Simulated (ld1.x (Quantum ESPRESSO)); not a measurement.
# Scattering properties, PAW potential for Pa (Z = 91)

```json
{"Element": "Pa", "Generator": "ld1.x (Quantum ESPRESSO) 7.5", "Type": "PAW", "Functional": "PBE", "Relativity": "scalar-relativistic", "Frozen core": "[Xe] 4f14 5d10", "Valence charge": "13", "Reference configuration": "5f1.5 6s2 6p6 6d1.5 7s2 7p0", "Partial waves": "6s (bound): rcut 1.90, rcutus 1.95 bohr; 7s (bound): rcut 1.90, rcutus 1.95 bohr; 6p (bound): rcut 2.65, rcutus 3.40 bohr; 7p (bound, empty): rcut 2.65, rcutus 3.40 bohr; 6d (bound): rcut 2.35, rcutus 2.55 bohr; 6d channel at 0.9 Ry: rcut 2.35, rcutus 2.55 bohr; 5f (bound): rcut 1.70, rcutus 1.90 bohr; 5f channel at 0.1 Ry: rcut 1.70, rcutus 1.90 bohr", "Local potential": "all-electron potential smoothed inside 2.75 bohr (lloc = -2)", "Core correction": "Bessel-smoothed model core inside 1.45 bohr", "Augmentation charge": "BESSEL, radius 1.65 bohr"}
```

The phase is arctan(r·u′/u) with u = r·R(r), unwrapped; energies in Ry, scanned from -5 to 5 Ry. A pole is an energy at which the radial function vanishes at the test radius. The pseudo phase is shifted by a multiple of π to meet the all-electron one at the reference energy, and phase errors are pseudo minus all-electron; the curves can meet again beyond the range given. Levels narrower than the energy grid can be missing from the lists of poles.

| channel | radius (bohr) | reference energy (Ry) | poles, all-electron | poles, pseudo | unbroken range about the reference energy with phases within 0.05 rad | phase error 1 Ry above the reference energy (rad) |
| --- | --- | --- | --- | --- | --- | --- |
| s | 3.70 | -0.32 | -3.44, 0.92 | -3.44, 0.91 | below 2.4 | -0.001 |
| p | 3.70 | -0.09 | -1.66, 2.09 | -1.66, 1.80 | below 2.1 | -0.026 |
| d | 3.70 | -0.20 | 0.25, 3.96 | 0.25, 4.00 | the whole range | +0.000 |
| f | 3.70 | -0.27 | -0.23, 2.46 | -0.23, 2.48 | below 3.8 | +0.000 |

The ghost test of this file was not conclusive. Its overlap operator is not positive definite in a basis up to 400 Ry (lowest eigenvalue d -1.25), so the file is unfit for use: the generalised eigenproblem breaks down once the basis is large enough, and its test numbers describe a broken file.

Phases in the s channel:

```tsv
E (Ry)	all-electron	pseudo
-5.00	1.440	1.440
-4.48	1.430	1.430
-3.96	1.417	1.417
-3.44	-1.612	-1.612
-2.92	-1.746	-1.746
-2.40	-1.774	-1.774
-1.88	-1.815	-1.816
-1.36	-1.892	-1.892
-0.84	-2.101	-2.101
-0.32	-3.375	-3.375
0.20	-4.476	-4.477
0.72	-4.673	-4.674
1.24	-4.764	-4.767
1.76	-4.842	-4.850
2.28	-4.955	-4.984
2.80	-5.276	-5.522
3.32	-6.927	-7.349
3.84	-7.573	-7.679
4.36	-7.717	-7.779
4.88	-7.782	-7.836
```

Time and hardware: the calculation behind this took 6.6 s of wall time on one thread (processor not recorded).
